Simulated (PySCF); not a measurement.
Ionisation energy of Po+ by level of theory

Po+ [Xe] 4f14 5d10 6s2 6p3 (4S) → Po(2+) [Xe] 4f14 5d10 6s2 6p2 (3P), as a difference of total energies. Calculation: PySCF 2.14, in def2-QZVPPD with the def2 core potential (60 electrons) (8s7p5d4f1g, 91 functions); scalar relativity through the core potential. Correlated levels: valence: 5s2 5p6 5d10 frozen; valence and next inner shell: nothing frozen outside the core potential. The calculations carry no spin-orbit coupling.

```csv
method,ionisation energy (eV)
UHF,17.464
LDA,18.034
PBE,17.826
PBE0,17.930
r2SCAN,18.063
PBEsol,17.885
M06-2X,18.024
r2SCAN0,18.121
wB97X-V,17.687
MP2 (valence),17.857
SCS-MP2 (valence),17.742
MP2 (valence and next inner shell),18.097
SCS-MP2 (valence and next inner shell),17.907
```

Question: How much does correlation contribute at MP2 (valence and next inner shell)?

Answer: 18.097 − (17.464) = 0.633 eV, measured against UHF.

Spin-orbit coupling is strong in these open shells (close to jj coupling). The scalar numbers leave it out and a first-order estimate fails, so it can dominate the gap to the real levels.

Errors of the correlated levels include the incompleteness of this basis and the frozen core.

For comparison: 19.3 ± 1.7 eV (semi-empirical (NIST evaluation); NIST Atomic Spectra Database, ionization energies).
